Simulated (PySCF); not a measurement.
Species: `C#CC[Si@@H]1C[C@@H](C#N)CO1`. The columns A, B, C and D hold Mulliken, IAO, Hirshfeld and ESP-fitted charges (e) of one PBE0/pcSseg-1 density (PySCF), in a shuffled order. Coordinates in Å (GFN2-xTB); the density's dipole moment is (2.63, 2.53, 0.04) D.

```tsv
atom	x	y	z	A	B	C	D
C1	2.978	1.456	0.419	-0.366	-0.270	-0.128	-0.582
C2	2.628	0.415	-0.059	+0.138	-0.018	-0.038	+0.266
C3	2.164	-0.829	-0.624	-0.484	-0.575	-0.141	-0.733
Si4	0.272	-1.016	-0.486	+1.049	+1.147	+0.440	+0.813
C5	-0.718	0.563	-0.890	-0.486	-0.557	-0.160	-0.321
C6	-1.773	0.531	0.223	-0.380	-0.161	-0.007	+0.027
C7	-2.869	-0.316	-0.179	+0.133	+0.132	+0.086	+0.324
N8	-3.727	-0.999	-0.501	-0.242	-0.248	-0.227	-0.461
C9	-1.103	-0.078	1.473	+0.173	-0.042	+0.016	-0.066
O10	-0.176	-1.054	1.089	-0.622	-0.641	-0.232	-0.422
H11	3.317	2.358	0.832	+0.041	+0.200	+0.089	+0.336
H12	2.639	-1.657	-0.097	+0.184	+0.187	+0.064	+0.252
H13	2.469	-0.888	-1.669	+0.176	+0.181	+0.060	+0.221
H14	-0.224	-2.208	-1.172	-0.081	-0.138	-0.074	-0.142
H15	-0.106	1.459	-0.790	+0.166	+0.162	+0.043	+0.115
H16	-1.189	0.588	-1.870	+0.163	+0.164	+0.046	+0.080
H17	-2.175	1.523	0.454	+0.174	+0.179	+0.068	+0.074
H18	-0.574	0.705	2.027	+0.123	+0.141	+0.044	+0.110
H19	-1.841	-0.543	2.133	+0.142	+0.157	+0.051	+0.109
```

Q: Which column most likely holds the ESP-fitted charges?

A: D. Σ q r misses the density's dipole by 0.02 D (D), 1.63 D (C), 2.02 D (B), 4.94 D (A). Charges fitted to the outside potential are the only set here that is tied to the molecule's multipoles.

Q: And the Hirshfeld charges?

A: C. The mean sizes are 0.106 e (C), 0.279 e (B), 0.280 e (A), 0.287 e (D), and Hirshfeld charges are commonly the smallest of these schemes.

As computed, A = Mulliken, B = IAO, C = Hirshfeld, D = ESP-fitted. Hydrogens on carbon: Mulliken +0.04 to +0.18, IAO +0.14 to +0.20, Hirshfeld +0.04 to +0.09, ESP-fitted +0.07 to +0.34 e.

The ESP scheme fits charges at the nuclei, held to the total charge, to the electrostatic potential on points at 1.4 to 2.0 times the van der Waals radii. The Hirshfeld scheme divides the density at each point in proportion to the densities of the neutral, spherically averaged free atoms.

One conformer (not necessarily the lowest) at the GFN2-xTB geometry, without solvent, vibrations or thermal averaging.

Run time: the PBE0/pcSseg-1 NMR shielding run behind this (19 atoms in its input) took 2 min of wall time on one thread of Intel Xeon at 2.5 GHz, with a peak memory of 1 GiB. The host was shared, so the time is rough.
